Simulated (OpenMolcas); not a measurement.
## Pa4+: moving or changing the point charges

Pa4+ among 6 point charges of -2 e arranged as a trigonal antiprism (D3d), 2.78 Å from the ion, with a polar angle of 64.0° against the regular 54.74°.
```
   0.0000    2.4995    1.2169  -2.00
  -2.1646   -1.2498    1.2169  -2.00
   2.1646   -1.2498    1.2169  -2.00
   0.0000   -2.4995   -1.2169  -2.00
   2.1646    1.2498   -1.2169  -2.00
  -2.1646    1.2498   -1.2169  -2.00
```

```
Program             : OpenMolcas
Method              : CASSCF
Basis               : ANO-RCC-VDZP [8s7p5d3f1g]
Scalar Hamiltonian  : DKH2, point nucleus
Active space        : 1 electron in 7 orbitals (5f)
State averaging     : 2S+1 = 2 odd, 7 roots
Spin-orbit coupling : RASSI with atomic mean-field integrals over the reference wave functions
```

Runs around this geometry, states (labels of D3, the rotations of D3d). Energies in cm-1 above the lowest state or level, χT in cm3 K/mol.

| R (Å) | q (e) | Ground state | First state of that spin | First gap with spin-orbit (degeneracies) | Width of lowest J | χT at 300 K |
| --- | --- | --- | --- | --- | --- | --- |
| 2.78 | -1 | 2A2 | 2E 295.8 | 637.5 (2, 2) | 1531 | 0.622 |
| 2.78 | -2 | 2A2 | 2E 614.1 | 1263 (2, 2) | 3033 | 0.514 |
| 3.09 | -2 | 2A2 | 2E 403.5 | 873.4 (2, 2) | 2178 | 0.578 |
| 3.21 | -2 | 2A2 | 2E 349.1 | 766.5 (2, 2) | 1934 | 0.601 |

Taking the width of the lowest J multiplet as R^-n, n = -ln(1934 / 3033) / ln(3.21 / 2.78) = 3.1 between the shortest and longest distance.

Scaling the charges by -1 / -2 = 0.50 scales the width of the lowest J multiplet by 1531 / 3033 = 0.50; with fixed orbitals a first-order splitting would follow the charge.

This is an electrostatic model: the charges have no orbitals. No measured value stands beside these numbers.

Run times: 4 timed runs behind this needed 2.3 to 3.7 s of wall time each, on one thread of Arm Neoverse V1 or Intel Xeon Platinum 8488C (Sapphire Rapids), where recorded. Launch command: `OMP_NUM_THREADS=1 MOLCAS_MEM=2252 MOLCAS_PROJECT=a pymolcas a.inp > a.log`. Some hosts were shared with other jobs, which can slow a run.
